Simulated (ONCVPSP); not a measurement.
Scattering properties, ONCV potential for Pr

praseodymium, optimised norm-conserving Vanderbilt (ONCV), made with ONCVPSP 4.0.1 (revPBE, scalar-relativistic). Core [Kr] 4d10, reference 4f2 5s2 5p6 5d1 6s2. Waves: 5s+6s: rc 2.15 bohr, ncon 4, nbas 8, qcut 5.2 1/bohr, 2 projectors; 5p: rc 1.80 bohr, ncon 5, nbas 10, qcut 3.8 1/bohr, 1 projector; 5d: rc 3.75 bohr, ncon 3, nbas 7, qcut 3.3 1/bohr, 2 projectors, debl 1.7 Ha; 4f: rc 1.65 bohr, ncon 4, nbas 8, qcut 8.8 1/bohr, local. Local part: the f channel. Core correction: Teter function, fcfact 2.5, rcfact 1.7.

The phase is arctan(r·R′/R) of the radial function R(r), unwrapped; energies in Ha, scanned from -3 to 5 Ha. A pole is an energy at which the radial function vanishes at the test radius. The pseudo phase is shifted by a multiple of π to meet the all-electron one at the reference energy, and phase errors are pseudo minus all-electron; the curves can meet again beyond the range given. Levels narrower than the energy grid can be missing from the lists of poles.

```csv
channel,radius (bohr),reference energy (Ha),"poles, all-electron","poles, pseudo",unbroken range about the reference energy with phases within 0.05 rad,phase error 1 Ha above the reference energy (rad)
s,2.19,-0.14,"-1.14, 4.62","-1.14, 4.41",the whole range,-0.001
p,1.83,-0.88,0.85,1.02,below 2.1,+0.008
d,3.81,-0.11,"0.03, 1.54, 3.99","0.03, 1.54, 4.60",below 0.4,+0.020
f,1.67,-0.23,0.14,0.23,-0.4 to 0.2,+0.147
```

Note: ghosts flagged at negative energy: s at -181.6 eV, p at -10.3 eV; GHOST(+) flagged for d at 140.5 eV. A true bound ghost makes a file unfit for plane-wave use.

Phases in the d channel:

```csv
E (Ha),all-electron,pseudo
-2.98,1.449,1.449
-2.76,1.444,1.443
-2.54,1.437,1.437
-2.32,1.430,1.430
-2.10,1.421,1.421
-1.88,1.411,1.411
-1.66,1.399,1.398
-1.44,1.383,1.382
-1.22,1.361,1.361
-1.00,1.331,1.332
-0.78,1.284,1.285
-0.56,1.192,1.194
-0.34,0.892,0.898
-0.12,-1.096,-1.096
0.10,-1.673,-1.667
0.32,-1.974,-1.945
0.54,-2.980,-2.797
0.76,-4.239,-4.188
0.98,-4.511,-4.499
1.20,-4.618,-4.615
1.42,-4.683,-4.682
1.64,-4.734,-4.734
1.86,-4.787,-4.784
2.08,-4.859,-4.847
2.30,-5.013,-4.950
2.52,-5.782,-5.216
2.74,-7.386,-6.444
2.96,-7.648,-7.405
3.18,-7.735,-7.615
3.40,-7.782,-7.700
3.62,-7.814,-7.748
3.84,-7.839,-7.780
4.06,-7.861,-7.804
4.28,-7.884,-7.824
4.50,-7.909,-7.844
4.72,-7.943,-7.867
4.94,-7.998,-7.915
```

The ONCVPSP run behind this took 4.3 s of wall time on one thread (processor not recorded).
